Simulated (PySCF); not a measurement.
**What settings do to a single point of Sm(OH)3**

The sound run of Sm(OH)3 (singlet in the valence; each metal's 4f electrons, 5 of them, lie in its core potential, out of spins and levels) uses PySCF 2.14.0, RKS PBE0, Sm lcecp-1-SVP with ECP51, O def2-SVP, H def2-SVP; non-relativistic Hamiltonian with scalar-relativistic core potentials where named; density fitting; no spin-orbit coupling, grid (50, 194), threshold 1e-8 Eh and 55 cycles, at the relaxed geometry:

```xyz
7

Sm    0.0000    0.0000   -0.0327
O     2.0904    0.0000    0.1162
H     3.0397    0.0000    0.2326
O    -1.0452    1.8103    0.1162
H    -1.5198    2.6325    0.2326
O    -1.0452   -1.8103    0.1162
H    -1.5199   -2.6325    0.2326
```

There Sm1 has a Mulliken charge of 1.10 e and the dipole about the centre of mass is 0.55 D. Each run below changes one thing and starts from free metal ions and neutral atoms unless it says otherwise; with 55 cycles, smearing, a level shift and second-order steps follow where DIIS fails, and their cycles count. Energy shifts count from the sound run. On f atoms grids over 110 angular points are at least (60, 302).

```csv
change,outcome,cycles,energy shift (eV),largest force component (eV/Å),charge on Sm1 (e),dipole about the centre of mass (D)
start from a density of up to 30 smeared cycles (not counted),converged,6,0.0000,0.01,1.10,0.55
"charge changed by -3, spin kept, limit 87 cycles",refused,–,–,–,–,–
```

Problem. One further run converged with energy shift (eV) 0.51, largest force component (eV/Å) 2.31, charge on Sm1 (e) 1.18, dipole about the centre of mass (D) 0.62. Which change was it?
A. threshold 0.0001
B. all coordinates × 1.05
C. grid (15, 26)

Solution. B.

Problem. And the other changes listed?

Solution. 
```
          change    outcome  cycles  energy shift (eV)  largest force component (eV/Å)  charge on Sm1 (e)  dipole about the centre of mass (D)
   grid (15, 26)  converged       9               0.72                            7.12               1.05                                 0.66
threshold 0.0001  converged       6             0.0000                            0.01               1.10                                 0.55
```

Unsound on purpose, so not properties of the compound: grid (15, 26).

Forces carry noise of the integration grid, about 0.01 to 0.03 eV/Å.

An lcecp potential fixes the number of 4f electrons, so in runs with it no electron can move into or out of that shell.

Timing: 6 of the runs behind this (PySCF; inputs of 7 atoms) needed 5.4 s to 2.6 min of wall time each (median 9.2 s), on 2 threads of Intel Xeon at 2.5 GHz (Skylake/Cascade Lake). The hosts were shared with other jobs, which can slow a run.
